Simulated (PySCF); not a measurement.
Mapped SMILES: `[SiH3:1][S:2][GaH2:3]`. Hydrogens are named by the atom that carries them.

Level of theory: NMR shieldings at PBE0/pcSseg-1/GIAO, geometry from PBE0-D3(BJ)/def2-SVP, in PySCF 2.14 (one computed conformer, isolated molecule, fast rotation and ring inversion assumed for equivalent nuclei, non-relativistic).

References, each an isolated molecule treated in the same way: 1H (σ = 31.27 ppm) and 29Si (σ = 351.99 ppm) vs TMS; 33S (σ = 495.66 ppm) against CS2; 71Ga (σ = 1710.18 ppm) against GaH4-.

| atoms | nucleus | count | δ (ppm) |
| --- | --- | --- | --- |
| Ga3 | 71Ga | 1 | 533 |
| S2 | 33S | 1 | ? |
| H(Si1) | 1H | 3 | 4.85 |
| Si1 | 29Si | 1 | ? |
| H(Ga3) | 1H | 2 | 6.16 |

Task: Estimate the values marked ?.

Result: 
- Si1: -47.7 ppm, silicon bonded to S, 3 H
- S2: -180 ppm, sulfur bonded to Ga, Si

Relativistic effects, spin–orbit coupling among them, are left out; they matter for Ga and for the light atoms bonded to it. Hydrides on Al or Ga are broadened by the quadrupolar metal nucleus.

The PBE0/pcSseg-1 NMR shielding run behind this (8 atoms in its input) took 8 s (wall time) on one thread of Arm Neoverse V2, with a peak memory of 0.55 GiB. The host was shared, so the time is rough.
